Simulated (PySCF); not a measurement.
HAl, charge +1, doublet, at a GFN2-xTB geometry (such geometries of metal compounds can be far from the true shape) (a state made from the parent by changing its charge; the spin is typed, not shown lowest); PBE/6-31+G*, IEF-PCM(dichloromethane) (PySCF).

Here is a job for PySCF.
```python
from pyscf import gto, scf, dft, solvent

mol = gto.M(
    atom='''
Al   -0.000000   -0.000000   -0.111881
H     0.000000    0.000000    1.454449
''',
    basis='6-31+g*',
    charge=1,
    spin=1,
    verbose=4,
)

mf = dft.UKS(mol)
mf.xc = 'pbe'
mf = mf.PCM()
mf.with_solvent.method = 'IEF-PCM'
mf.with_solvent.eps = 8.93
mf.with_solvent.lebedev_order = 41
mf.kernel()
```

It wrote (shortened):

```
PySCF version 2.14.0

[INPUT] verbose = 4
[INPUT] num. atoms = 2
[INPUT] num. electrons = 13
[INPUT] charge = 1
[INPUT] spin (= nelec alpha-beta = 2S) = 1
[INPUT] symmetry False subgroup None
[INPUT] Mole.unit = angstrom
[INPUT] Symbol           X                Y                Z      unit          X                Y                Z       unit  Magmom
[INPUT]  1 Al     0.000000000000   0.000000000000  -0.111881000000 AA    0.000000000000   0.000000000000  -0.211424448542 Bohr   0.0
[INPUT]  2 H      0.000000000000   0.000000000000   1.454449000000 AA    0.000000000000   0.000000000000   2.748510272148 Bohr   0.0

nuclear repulsion = 4.39198875202544
number of shells = 12
number of NR pGTOs = 59
number of NR cGTOs = 24
basis = 6-31+g*
ecp = {}

******** <class 'pyscf.solvent._attach_solvent.PCMUKS'> ********
method = PCMUKS
initial guess = minao
damping factor = 0
level_shift factor = 0
DIIS = <class 'pyscf.scf.diis.CDIIS'>
diis_start_cycle = 1
diis_space = 8
diis_damp = 0
SCF conv_tol = 1e-09
SCF conv_tol_grad = None
SCF max_cycles = 50
direct_scf = True
direct_scf_tol = 1e-13
number electrons alpha = 7  beta = 6
XC library pyscf.dft.libxc version 7.1.2
    S. Lehtola, C. Steigemann, M. J. T. Oliveira, and M. A. L. Marques,  SoftwareX 7, 1–5 (2018)
XC functionals = pbe
    J. P. Perdew, K. Burke, and M. Ernzerhof,  Phys. Rev. Lett. 77, 3865 (1996)
    J. P. Perdew, K. Burke, and M. Ernzerhof,  Phys. Rev. Lett. 78, 1396 (1997)
    J. P. Perdew, K. Burke, and M. Ernzerhof,  Phys. Rev. Lett. 77, 3865 (1996)
    J. P. Perdew, K. Burke, and M. Ernzerhof,  Phys. Rev. Lett. 78, 1396 (1997)
radial grids:
    Treutler-Ahlrichs [JCP 102, 346 (1995); DOI:10.1063/1.469408] (M4) radial grids

becke partition: Becke, JCP 88, 2547 (1988); DOI:10.1063/1.454033
pruning grids: <function nwchem_prune>
grids dens level: 3
symmetrized grids: False
atomic radii adjust function: <function treutler_atomic_radii_adjust>
small_rho_cutoff = 0
******** <class 'pyscf.solvent.pcm.PCM'> (In testing) ********

WARN: PCM is an experimental feature. It is still in testing.
Features and APIs may be changed in the future.

lebedev_order = 41 (590 grids per sphere)
eps = 8.93
frozen = False
Set gradient conv threshold to 3.16228e-05
tot grids = 28992
PCM E_diel = -0.000379132428176165
Solvent Energy = -0.000379132428176165
init E= -242.726388738699

PCM E_diel = -0.11667732854437
Solvent Energy = -0.11667732854437
cycle= 1 E= -242.606761549005  delta_E= 0.12  |g|= 0.112  |ddm|= 0.874
PCM E_diel = -0.108402265648541
Solvent Energy = -0.108402265648541
cycle= 2 E= -242.618999865064  delta_E= -0.0122  |g|= 0.064  |ddm|= 0.655
PCM E_diel = -0.110031190577438
Solvent Energy = -0.110031190577438
cycle= 3 E= -242.623690942473  delta_E= -0.00469  |g|= 0.0105  |ddm|= 0.181
PCM E_diel = -0.109855630184258
Solvent Energy = -0.109855630184258
cycle= 4 E= -242.623829479614  delta_E= -0.000139  |g|= 0.00191  |ddm|= 0.0255
PCM E_diel = -0.109882825451961
Solvent Energy = -0.109882825451961
cycle= 5 E= -242.623834835184  delta_E= -5.36e-06  |g|= 0.000219  |ddm|= 0.00521
PCM E_diel = -0.109873324392616
Solvent Energy = -0.109873324392616
cycle= 6 E= -242.623834953384  delta_E= -1.18e-07  |g|= 6.88e-05  |ddm|= 0.001
PCM E_diel = -0.109873696530693
Solvent Energy = -0.109873696530693
cycle= 7 E= -242.623834960705  delta_E= -7.32e-09  |g|= 6.92e-06  |ddm|= 0.00027
PCM E_diel = -0.109873705893865
Solvent Energy = -0.109873705893865
cycle= 8 E= -242.623834960773  delta_E= -6.78e-11  |g|= 3.46e-07  |ddm|= 2.18e-05
PCM E_diel = -0.109873707630336
Solvent Energy = -0.109873707630336
Extra cycle  E= -242.623834960773  delta_E= -1.14e-13  |g|= 7.25e-08  |ddm|= 1.07e-06
converged SCF energy = -242.623834960773  <S^2> = 0.75396412  2S+1 = 2.0039602
```
